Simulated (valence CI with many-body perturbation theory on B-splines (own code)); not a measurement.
Which ion has this spectrum?

A relativistic CI+MBPT calculation for an atom or ion with 72 electrons gives these levels (cm⁻¹):

| J | Parity | E | g |
| --- | --- | --- | --- |
| 0 | even | 0 |  |
| 1 | even | 178113 | 1.50 |
| 4 | even | 207799 | 1.06 |
| 2 | even | 213049 | 1.19 |
| 3 | even | 220069 | 1.11 |
| 2 | even | 376685 | 1.32 |
| 0 | even | 376979 |  |
| 4 | even | 385445 | 1.14 |
| 3 | even | 387691 | 1.19 |
| 5 | even | 398643 | 1.09 |
| 6 | even | 407485 | 1.07 |
| 1 | even | 407564 | 1.05 |
| 3 | even | 414686 | 1.06 |
| 4 | even | 418369 | 1.04 |

The energies are calculated, and their last digits are not significant.

(1) Which is it?
A. Rf32+
B. Db33+
C. Sg34+
D. No30+

Results:

(1) A. Rf32+, ground level (5d3/2^4) J=0.

Time and hardware: the run behind this took 2.6 min of wall time on one thread of AMD EPYC 7R43 (Zen 3). The host was shared, so the time is rough.
